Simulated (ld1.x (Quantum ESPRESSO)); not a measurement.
# beryllium (Be): PAW pseudisation with PW91, non-relativistic reference atom.

- Element: Be
- Generator: ld1.x (Quantum ESPRESSO) 7.5
- Type: PAW
- Functional: PW91
- Relativity: non-relativistic
- Frozen core: none
- Valence charge: 4
- Reference configuration: 1s2 2s1.75 2p0.25
- Partial waves: 1s (bound): rcut 0.85, rcutus 0.95 bohr; 2s (bound): rcut 0.85, rcutus 0.95 bohr; 2p (bound): rcut 3.80, rcutus 4.40 bohr; 2p channel at 4.7 Ry: rcut 3.80, rcutus 4.40 bohr; 3d channel at 0.1 Ry: rcut 2.95, rcutus 3.80 bohr
- Local potential: all-electron potential smoothed inside 2.80 bohr (lloc = -1)
- Core correction: none
- Augmentation charge: PSQ, inside the norm-conserving radii

(1) Estimate the cutoffs (Ry, on a coarse ladder) from which the occupation-weighted sum of valence levels, in a spherical-Bessel basis at the reference potential, stays within 10 and 1 mRy of its value at 400 Ry.

(2) What does a ghost test show?

(3) Is the overlap operator S = 1 + Σ q|β⟩⟨β| positive definite (Bessel basis up to 400 Ry)?

(4) Which valence shell sets the plane-wave cutoff?

Results:

(1) 100 Ry and 140 Ry.

(2) No extra level below or beside the all-electron valence levels (s, p, d, f tested).

(3) Yes: its lowest eigenvalue is 0.11 (p channel).

(4) 2s: its level needs 120 Ry to come within 1 mRy, against 70 Ry for 1s.

Test run stopped at test 1 of 7 (negative rho).

Timing: the calculation behind this took 1.9 s on one thread (processor not recorded).
